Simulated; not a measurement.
Total energies of InMe2F (C2H6FIn) from the program at r2SCAN-D4/def2-TZVP, gas phase (1 Eh = 27.2114 eV = 2625.5 kJ/mol). The reference geometry is relaxed at B3LYP-D4/def2-SVP.

```
                 state   geometry  energy (Eh)
      charge 0 singlet  reference   -369.88633
      charge 1 doublet  reference   -369.53900
free In atom (doublet)          –   -190.18147
 free C atom (triplet)          –    -37.83292
 free H atom (doublet)          –     -0.49993
 free F atom (doublet)          –    -99.72763
```

In the def2 sets In takes a core potential; there is no spin–orbit coupling.

Problem. Work out the vertical ionisation energy to the doublet.

Solution. E(charge 1 doublet) − E(charge 0 singlet) = -369.53900 − (-369.88633) = 0.34733 Eh = 9.45 eV. For comparison, −ε of the highest occupied level is 6.72 eV at this level, 2.73 eV less.

Problem. What is the binding energy per atom against free atoms?

Solution. Atoms: 1 × (-190.18147) + 2 × (-37.83292) + 6 × (-0.49993) + 1 × (-99.72763) = -368.57452 Eh. Binding: -368.57452 − (-369.88633) = 1.31181 Eh = 35.70 eV, or 3.57 eV for each of 10 atoms (no zero-point energy, no counterpoise term).

Time and hardware: of two timed runs behind this (r2SCAN-D4/def2-TZVP single point; inputs of 10 atoms), the shorter took 3.8 s of wall time and the longer 6 s, on 4 threads of Intel Xeon at 2.5 GHz. The hosts were shared, so the times are rough. The program was a development build.
